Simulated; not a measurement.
Relaxation of C2H4AlN (drawn as C1=[N][AlH][CH2]1). Method: PBE/def2-TZVP, restricted.

Input:
```yaml
crystal:
  periodic: [false, false, false]
  atoms:
    - { symbol: N, position_ang: [0.2487, 1.4217, -0.1735] }
    - { symbol: C, position_ang: [-0.9181, 0.836, 0.0335] }
    - { symbol: C, position_ang: [-0.3516, -0.5687, 0.1015] }
    - { symbol: Al, position_ang: [1.3548, -0.1089, -0.1616] }
    - { symbol: H, position_ang: [-1.9309, 1.213, 0.1248] }
    - { symbol: H, position_ang: [-0.755, -1.2012, -0.7167] }
    - { symbol: H, position_ang: [-0.5236, -1.0199, 1.1011] }
    - { symbol: H, position_ang: [2.8757, -0.5721, -0.309] }
basis:
  gaussian: { orbitals: def2-TZVP }
hamiltonian:
  xc: pbe
magnetization:
  spin_polarized: false
relax:
  f_tol: 0.004
  max_steps: 150
  escape_saddle: false
```

Output:

```
[...]
integrals: 0.06 GiB planned
950 factors; their error is unknown
mean field: 0.52 GiB planned
mean field evaluation 1: about -10199.5322 eV, gradient 8.5e1 eV
mean field evaluation 2: about -10087.2571 eV, gradient 1.9e2 eV
mean field evaluation 4: about -10213.6036 eV, gradient 3.4e1 eV
mean field evaluation 8: about -10216.2691 eV, gradient 1.4e-1 eV
mean field evaluation 16: about -10216.2448 eV, gradient 8.4e-3 eV
mean field -10216.24477522 eV, -375.4400706699 hartree, gradient 3.2e-5 eV, S^2 0.000000; 1 other end points of the search recorded, 0 dependent functions left out
the calculation of the forces begins
reference -10216.24481908 eV, -375.4400722818 hartree; 18, 18 occupied and 136, 136 virtual orbitals, 950 factors
relax step   1: F+E_penalty+E_count = -10216.24477522 eV  Δ(F+E_penalty+E_count) = +0.000e0 eV  max|allowed force component| = 6.191e0 eV/Å  Δτ_max = 0.0000 Å  (46 SCF iters, accepted)
these checks for a lower state are left out or cut short: starts, cluster_reference, orbital_swaps, neighbouring_geometries, increment
integrals: 0.06 GiB planned
950 factors; their error is unknown
mean field: 0.52 GiB planned
mean field evaluation 32: about -10218.0228 eV, gradient 2.3e-5 eV
mean field -10218.02275067 eV, -375.5054100624 hartree, gradient 2.3e-5 eV, S^2 0.000000; 0 other end points of the search recorded, 0 dependent functions left out
the calculation of the forces begins
reference -10218.02279405 eV, -375.5054116569 hartree; 18, 18 occupied and 136, 136 virtual orbitals, 950 factors
relax step   2: F+E_penalty+E_count = -10218.02275067 eV  Δ(F+E_penalty+E_count) = -1.778e0 eV  max|allowed force component| = 2.418e0 eV/Å  Δτ_max = 0.1970 Å  (37 SCF iters, accepted)
these checks for a lower state are left out or cut short: starts, cluster_reference, orbital_swaps, neighbouring_geometries, increment
integrals: 0.06 GiB planned
950 factors; their error is unknown
mean field: 0.52 GiB planned
mean field -10218.16533662 eV, -375.5106499994 hartree, gradient 2.1e-5 eV, S^2 0.000000; 0 other end points of the search recorded, 0 dependent functions left out
the calculation of the forces begins
reference -10218.16537982 eV, -375.5106515872 hartree; 18, 18 occupied and 136, 136 virtual orbitals, 950 factors
relax step   3: F+E_penalty+E_count = -10218.16533662 eV  Δ(F+E_penalty+E_count) = -1.426e-1 eV  max|allowed force component| = 6.140e-1 eV/Å  Δτ_max = 0.0814 Å  (29 SCF iters, accepted)
these checks for a lower state are left out or cut short: starts, cluster_reference, orbital_swaps, neighbouring_geometries, increment
integrals: 0.06 GiB planned
950 factors; their error is unknown
mean field: 0.51 GiB planned
mean field -10218.18109374 eV, -375.5112290632 hartree, gradient 2.3e-5 eV, S^2 0.000000; 0 other end points of the search recorded, 0 dependent functions left out
the calculation of the forces begins
reference -10218.18113698 eV, -375.5112306522 hartree; 18, 18 occupied and 136, 136 virtual orbitals, 950 factors
relax step   4: F+E_penalty+E_count = -10218.18109374 eV  Δ(F+E_penalty+E_count) = -1.576e-2 eV  max|allowed force component| = 1.697e-1 eV/Å  Δτ_max = 0.0243 Å  (33 SCF iters, accepted)
these checks for a lower state are left out or cut short: starts, cluster_reference, orbital_swaps, neighbouring_geometries, increment
integrals: 0.06 GiB planned
950 factors; their error is unknown
mean field: 0.52 GiB planned
mean field -10218.18277717 eV, -375.5112909281 hartree, gradient 2.3e-5 eV, S^2 0.000000; 0 other end points of the search recorded, 0 dependent functions left out
the calculation of the forces begins
reference -10218.18282043 eV, -375.5112925179 hartree; 18, 18 occupied and 136, 136 virtual orbitals, 950 factors
relax step   5: F+E_penalty+E_count = -10218.18277717 eV  Δ(F+E_penalty+E_count) = -1.683e-3 eV  max|allowed force component| = 8.392e-2 eV/Å  Δτ_max = 0.0069 Å  (33 SCF iters, accepted)
these checks for a lower state are left out or cut short: starts, cluster_reference, orbital_swaps, neighbouring_geometries, increment
integrals: 0.06 GiB planned
950 factors; their error is unknown
mean field: 0.52 GiB planned
mean field -10218.18290934 eV, -375.5112957852 hartree, gradient 2.3e-5 eV, S^2 0.000000; 0 other end points of the search recorded, 0 dependent functions left out
the calculation of the forces begins
reference -10218.18295260 eV, -375.5112973750 hartree; 18, 18 occupied and 136, 136 virtual orbitals, 950 factors
relax step   6: F+E_penalty+E_count = -10218.18290934 eV  Δ(F+E_penalty+E_count) = -1.322e-4 eV  max|allowed force component| = 3.658e-3 eV/Å  Δτ_max = 0.0024 Å  (33 SCF iters, accepted)
integrals: 0.06 GiB planned
950 factors; their error is unknown
mean field: 0.52 GiB planned
mean field evaluation 64: about -10218.1829 eV, gradient 1.6e-4 eV
mean field -10218.18290934 eV, -375.5112957852 hartree, gradient 2.3e-5 eV, S^2 0.000000; 1 other end points of the search recorded, 0 dependent functions left out
the calculation of the forces begins
reference -10218.18295260 eV, -375.5112973750 hartree; 18, 18 occupied and 136, 136 virtual orbitals, 950 factors
Total energy: -10218.18295260 eV, -375.5112973750 hartree
Atom 0 at     0.320820     1.559638    -0.196377 Å, force    -0.003450    -0.001984     0.000064 eV/Å
Atom 1 at    -0.692168     0.780900     0.010181 Å, force    -0.002382     0.003658     0.001352 eV/Å
Atom 2 at    -0.452374    -0.731398     0.130692 Å, force     0.001124     0.003144     0.000028 eV/Å
Atom 3 at     1.358436     0.000420    -0.172919 Å, force    -0.001479    -0.002117     0.000865 eV/Å
Atom 4 at    -1.722244     1.190006     0.100488 Å, force     0.002795    -0.003216    -0.000343 eV/Å
Atom 5 at    -0.972659    -1.314775    -0.644780 Å, force    -0.000242     0.000068    -0.001013 eV/Å
Atom 6 at    -0.749850    -1.139924     1.109021 Å, force     0.001056     0.001590    -0.000751 eV/Å
Atom 7 at     2.910039    -0.344967    -0.336206 Å, force     0.002579    -0.001143    -0.000203 eV/Å
Dipole moment:    -0.020062    -0.458070     0.048257 e Å
```

Vibrations at the relaxed geometry, end of the output:

```
Total energy: -10218.18295118 eV, -375.5112973228 hartree
Atom 0 at     0.320821     1.559638    -0.196377 Å, force    -0.003468    -0.001988     0.000067 eV/Å
Atom 1 at    -0.692168     0.780900     0.010181 Å, force    -0.002312     0.003616     0.001347 eV/Å
Atom 2 at    -0.452374    -0.731398     0.130692 Å, force     0.001168     0.003107     0.000024 eV/Å
Atom 3 at     1.358436     0.000420    -0.172919 Å, force    -0.001519    -0.002072     0.000866 eV/Å
Atom 4 at    -1.722244     1.190006     0.100488 Å, force     0.002796    -0.003201    -0.000344 eV/Å
Atom 5 at    -0.972659    -1.314775    -0.644780 Å, force    -0.000271     0.000080    -0.001001 eV/Å
Atom 6 at    -0.749850    -1.139924     1.109021 Å, force     0.001024     0.001600    -0.000755 eV/Å
Atom 7 at     2.910039    -0.344967    -0.336206 Å, force     0.002583    -0.001141    -0.000204 eV/Å
Dipole moment:    -0.020063    -0.458070     0.048258 e Å
Vibrations: -53.56 404.27 508.35 534.40 620.75 623.97 784.08 788.93 870.29 1028.70 1068.15 1259.49 1364.81 1521.43 1860.09 2873.96 2981.69 3026.00 cm⁻¹, zero-point energy 1.371225 eV
```

Outcome: the drawn four-ring stays intact, and the C2–Al4 distance across it shortens enough to count as a bond; first-order saddle, 54i cm⁻¹. The symmetry of the start probably held the run here. Following the imaginary mode down leads 0.01 kcal/mol lower, to a minimum with the same bonds (2 Al–C, 1 Al–H, 1 Al–N, 1 C–C, 3 C–H, 1 C–N; point group C1). Bonds are judged by distance (1.2 times the sum of covalent radii, 1.32 for bridging hydrogen, 1.5 where pieces are held stiffly; atoms across a flat four-ring of two O, N, S or halogen bridges, and doubly bridged s-block atoms, are not joined). Atom labels in these lines count from 1, the log counts from 0.
